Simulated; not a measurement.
Reaction (substitution at a C–C bond): `CC1C=C1` + `[AlH2][NH][AlH2]` → `C[N]([AlH2])[AlH2]` + `C1=CC1`

Computed with an electronic-structure code on PBE0-D4/def2-TZVP structures; ΔE is electronic, products minus reactants. CCSD(T)/CBS is the MP2 limit (def2-TZVPP, def2-QZVPP) plus CCSD(T) − MP2 in def2-TZVPP, frozen cores. This one scheme is used for every species. Functionals use def2-TZVPP.

```tsv
species	PBE energy (Eh)
`CC1C=C1`	-155.77927
`[AlH2][NH][AlH2]`	-542.33973
`C[N]([AlH2])[AlH2]`	-581.59045
`C1=CC1`	-116.50482
```

Work out ΔE.

ΔE = (-581.59045) + (-116.50482) − (-155.77927) − (-542.33973) = 0.02373 Eh = +0.65 eV. CCSD(T)/CBS gives +0.68 eV.

Largest T1 diagnostic among the species: 0.012.

The D4 term adds −0.03 eV with B3LYP and −0.02 eV with PBE0; it sums over pairs of atoms, weighted by their polarisabilities, and B3LYP, whose exchange is more repulsive, gets the larger term. Leaving LDA and LC-ωPBE aside and taking each functional with its dispersion term where it has one, the values, not all of them listed here, spread over 0.09 eV, from BLYP-D4 to B97M-V.

B3LYP here is the variant with VWN-RPA as its local correlation; programs differ in this.

Wall times of runs on species here (7 to 11 atoms): BLYP-D4/def2-TZVPP single point (4 runs), 0.25 to 3.3 s each; PBE0-D4/def2-TZVP vibrational analysis (4 runs), 9.5 s to 3.5 min each. They ran on 2 to 4 threads of various AMD EPYC, Arm Neoverse and Intel Xeon processors. The hosts were shared, and the program was a development build.
